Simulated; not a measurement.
Computed with an electronic-structure code on PBE0-D4/def2-TZVP structures; ΔE is electronic, products minus reactants. CCSD(T)/CBS is the MP2 limit (def2-TZVPP, def2-QZVPP) plus CCSD(T) − MP2 in def2-TZVPP, frozen cores. For Ge outer-core shells are correlated without core-valence functions, which leaves a few kJ/mol of doubt a bond. Scalar relativity is left out up to krypton. Each species was taken in one conformer, which may not be the lowest.

Reaction (redistribution): `[SiH3][GeH2][SH]` + `C[SiH2]C1=C[SiH2]1` → `[CH3][GeH]([SiH3])[SH]` + `[SiH3]C1=C[SiH2]1`

```
             level  ΔE (kJ/mol)
SCS-MP2/def2-TZVPP          3.9
     HF/def2-QZVPP         10.9
SCS-MP2/def2-QZVPP          5.4
      HF/CBS(def2)         11.0
```

Q: What does CCSD(T)/CBS give? (An estimate is asked.)

A: The calculation gave: +7.2 kJ/mol. The listed levels differ from it by -3.3, 3.7, -1.8, 3.8 kJ/mol.

Largest T1 diagnostic among the species: 0.013.

In def2-TZVPP, CCSD(T) changes the Hartree–Fock value by −4.6 kJ/mol (the triples alone add −0.8 kJ/mol) and MP2 changes it by −6.2 kJ/mol.

CCSD(T)/CBS has its own doubt, a few kJ/mol and more with outer-core shells, so smaller differences from it don't rank the levels.

Wall-clock times of runs on species here (9 to 13 atoms): PBE0-D4/def2-TZVPP single point (4 runs), 3.3 to 4.4 s each on 2 to 4 threads; PBE0-D4/def2-TZVP vibrational analysis (2 runs), 2.5 to 2.8 min each on 2 threads. They ran on various AMD EPYC, Arm Neoverse and Intel Xeon processors. The hosts were shared, so the times are rough. The program was a development build.
